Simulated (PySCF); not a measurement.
Two-component Hartree-Fock for Hs¹⁰⁶⁺ (hassium, charge +106)

Start: 1s2. Calculated with PySCF 2.14 in an uncontracted even-tempered set (15 s from 56 bohr⁻², ratio 2.6; 13 p from 73 bohr⁻², ratio 2.6; 6 d from 75 bohr⁻², ratio 2.8; 3 f from 3100 bohr⁻², ratio 2.8): generalised Hartree-Fock with the X2C-1e Hamiltonian and a Gaussian nucleus; spin-orbit coupling (SO) screened by Boettger's factors.

| spinor shell | electrons | ε, screened SO (eV) | weight of nominal j (screened SO) | rms radius, screened SO (bohr) |
| --- | --- | --- | --- | --- |
| 1s1/2 | 2 | -192499.1 | 1.000 | 0.0115 |

```tsv
quantity	screened SO
E (hartree)	-14254.90131
M_J	0
⟨J²⟩	0.000
⟨L²⟩	0.000
⟨S²⟩	0.000
```

Breit and QED terms are absent; they matter most for the inner s and p1/2 levels.

Densities and radii are taken from the X2C orbitals without a picture-change correction, which distorts them close to the nucleus.
